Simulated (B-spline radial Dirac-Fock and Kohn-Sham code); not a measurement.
**Scattering functions of Gd²³⁺**

System: gadolinium as Gd²³⁺, configuration [Kr] 4d5.

Calculated with a radial atomic solver, using Dirac-Fock orbitals of the configuration average with a finite nucleus. f₀ is the Fourier transform of the spherical electron density, S the Waller-Hartree incoherent function, and s = sin θ/λ.

```
s (Å⁻¹)      f₀       S
      0  41.000   0.000
   0.07  40.803   0.174
   0.09  40.675   0.286
   0.11  40.516   0.426
   0.14  40.221   0.682
   0.17  39.861   0.993
   0.22  39.124   1.619
   0.27  38.233   2.360
   0.34  36.769   3.544
   0.43  34.609   5.218
   0.54  31.744   7.336
   0.67  28.345   9.764
   0.84  24.332  12.675
   1.05  20.444  15.839
   1.31  17.119  19.123
   1.65  14.122  22.450
   2.06  11.177  25.487
   2.58   8.194  28.489
   3.23   6.006  31.317
   4.04   4.797  33.825
   5.06   3.861  35.965
   6.33   2.821  37.626
   7.92   1.923  38.771
```

f₀ starts at the number of electrons, 41, and has fallen to half at s ≈ 1.05 Å⁻¹. The sum of ⟨r²⟩ over the electrons is 5.486 bohr².
